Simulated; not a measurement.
Basis sets compared for (CuMe)2 ring (C₂H₆Cu₂). The state is a singlet with charge 0. Geometry PBE0-D4/def2-SVP. The program on 4 threads of Arm Neoverse V2 on a shared host; times are rough, and most runs start from earlier orbitals.

```csv
atom,x (Å),y (Å),z (Å)
Cu1,-1.0498,-0.0583,-0.0471
C2,0.3740,-1.5783,0.9505
Cu3,1.1721,0.0360,0.0709
C4,-0.3927,1.5830,-0.9549
H5,0.6246,-1.6095,2.0236
H6,0.7429,-2.5067,0.4844
H7,-0.7508,-1.7211,0.9475
H8,-0.6613,1.6020,-2.0244
H9,-0.7842,2.5017,-0.4868
H10,0.7250,1.7511,-0.9637
```

Binding counts from free atoms (Cu doublet, C triplet, H doublet) in the same basis, without a counterpoise term.

```
           level  functions  energy (Eh)  HOMO (eV)  LUMO (eV)  binding per atom (eV)  wall time
       HF/STO-3G         52   -3318.7464      -5.13       0.53                      –      0.8 s
 PBE-D4/def2-SVP        120   -3359.6909      -3.67      -1.91                   3.39      1.4 s
PBE0-D4/def2-SVP        120   -3359.7137      -4.88      -1.00                   3.30      1.8 s
```

Problem. Estimate the rows for HF/def2-TZVP, PBE-D4/def2-TZVP, PBE0-D4/def2-TZVP.

Solution. 
```
            level  functions  energy (Eh)  HOMO (eV)  LUMO (eV)  binding per atom (eV)  wall time
     HF/def2-TZVP        188   -3357.0564      -7.97       1.12                   2.25      2.3 s
 PBE-D4/def2-TZVP        188   -3360.2800      -4.08      -2.27                   3.27      2.3 s
PBE0-D4/def2-TZVP        188   -3360.2810      -5.23      -1.33                   3.20      3.4 s
```
